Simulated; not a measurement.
A set of 12 reactions (substitution), with CCSD(T)/CBS values in kJ/mol:

```json
{"reaction": "`OC1=COC1` + HBr → `BrC1=COC1` + H₂O", "ΔE": "-32.5"}
{"reaction": "`CCCBS` + `[OH][GeH]([F])[F]` → `CC[O][GeH]([F])[F]` + `CBS`", "ΔE": "41.4"}
{"reaction": "`CCCC(=O)O` + NH₃ → `CCCC(N)=O` + H₂O", "ΔE": "-0.9"}
{"reaction": "`C[CH2][Cd][OH]` + `NBCN` → `CNBCN` + `[CH3][Cd][OH]`", "ΔE": "13.9"}
{"reaction": "`C[N](C)[AlH][F]` + `N[SiH](N)[SiH3]` → `CN[SiH](N)[SiH3]` + `C[NH][AlH][F]`", "ΔE": "13.1"}
{"reaction": "`CCCCC(C)CC` + CH₃OH → `CCOC` + `CCC(C)CC`", "ΔE": "29.2"}
{"reaction": "`CCCCC(C)CC` + HBr → `CCC(C)Br` + `CCCC`", "ΔE": "-4.7"}
{"reaction": "`[CH3][GaH][NH2]` + `NBCN` → `CNBCN` + `[NH2][GaH2]`", "ΔE": "69.0"}
{"reaction": "`[CH3][AlH][CH2][GaH2]` + CH₃OH → `CO[CH2][AlH][CH3]` + `[GaH3]`", "ΔE": "128.4"}
{"reaction": "`CC#CNC` + `C=N` → `C=NC#CC` + CH₃NH₂", "ΔE": "-5.8"}
{"reaction": "`C=C(F)I` + H₂S → `C=C(F)S` + HI", "ΔE": "-4.0"}
{"reaction": "`C/C=N\\[SiH3]` + NH₃ → `N/C=N/[SiH3]` + CH₄", "ΔE": "-44.1"}
```

Isolated molecules relaxed with PBE0-D4/def2-TZVP; ΔE leaves out vibrations. CCSD(T)/CBS is the MP2 limit (def2-TZVPP, def2-QZVPP) plus CCSD(T) − MP2 in def2-TZVPP, frozen cores. This one scheme is used for every species. Double bonds are as drawn, so ΔE can hold a change between cis and trans. DFT in def2-TZVPP. B3LYP here is the variant with VWN-RPA as its local correlation; programs differ in this. Elements past krypton have def2 core potentials. For Br, Cd, Ga, Ge, I outer-core shells are correlated without core-valence functions, which leaves a few kJ/mol of doubt a bond. Scalar relativity is left out up to krypton. One conformer a species, not always the lowest.

Q: Give the mean, mean absolute and largest difference (level minus CCSD(T)/CBS, kJ/mol) for: PBE-D4, r2SCAN-D4, PBE0-D4, B3LYP-D4, ωB97X-V, ωB97M-V, PBE, r2SCAN, HF/def2-TZVPP, MP2/def2-TZVPP, SCS-MP2/def2-TZVPP, CCSD(T)/def2-TZVPP, SCS-MP2/def2-QZVPP, CCSD/CBS(def2). (Estimate.)

A: Computed: 
| level | mean | mean absolute | largest |
| --- | --- | --- | --- |
| PBE-D4 | -4.9 | 6.2 | -15.0 |
| r2SCAN-D4 | -4.5 | 6.6 | -16.6 |
| PBE0-D4 | -3.4 | 5.0 | -12.3 |
| B3LYP-D4 | -5.2 | 6.9 | -17.7 |
| ωB97X-V | -3.3 | 6.7 | -18.9 |
| ωB97M-V | -2.0 | 5.2 | -15.1 |
| PBE | -6.1 | 7.9 | -15.3 |
| r2SCAN | -4.9 | 7.2 | -17.0 |
| HF/def2-TZVPP | -6.5 | 12.0 | 20.7 |
| MP2/def2-TZVPP | 0.0 | 2.8 | -8.4 |
| SCS-MP2/def2-TZVPP | -1.6 | 2.4 | -5.2 |
| CCSD(T)/def2-TZVPP | -0.6 | 2.5 | -6.5 |
| SCS-MP2/def2-QZVPP | -1.3 | 1.8 | -5.0 |
| CCSD/CBS(def2) | -0.1 | 1.1 | 3.0 |

The largest T1 diagnostic in the set is 0.014, for `[CH3][Cd][OH]` (customary mark 0.02).

CCSD(T)/CBS is a level of theory with its own doubt, and the functionals carry their triple-zeta basis error, so these figures describe this set and don't rank the functionals.

Wall times of runs on species here (2 to 26 atoms): PBE-D4/def2-TZVPP single point (41 runs), 0.2 to 17 s each on 2 to 6 threads, plus one NVIDIA H100 GPU for 7 of the runs; B3LYP-D4/def2-TZVPP single point (41 runs), 0.25 to 27 s each on 2 to 6 threads, plus one NVIDIA H100 GPU for 7 of the runs; wB97X-V/def2-TZVPP single point (41 runs), 0.45 to 19 s each on 2 to 6 threads, plus one NVIDIA H100 GPU for 7 of the runs; CCSD(T)/def2-QZVPP single point (10 runs), 1.4 to 87 s each on 2 to 4 threads; PBE0-D4/def2-TZVP relaxation (41 runs), 0.6 s to 2 min each on 2 to 6 threads, plus one NVIDIA H100 GPU for 8 of the runs; PBE0-D4/def2-TZVP vibrational analysis (34 runs), 0.8 s to 6.1 min each on 2 to 4 threads, plus one NVIDIA H100 GPU for 4 of the runs. They ran on various AMD EPYC, Arm Neoverse and Intel Xeon processors (where recorded). Some hosts and some GPUs were shared, and the program was a development build.
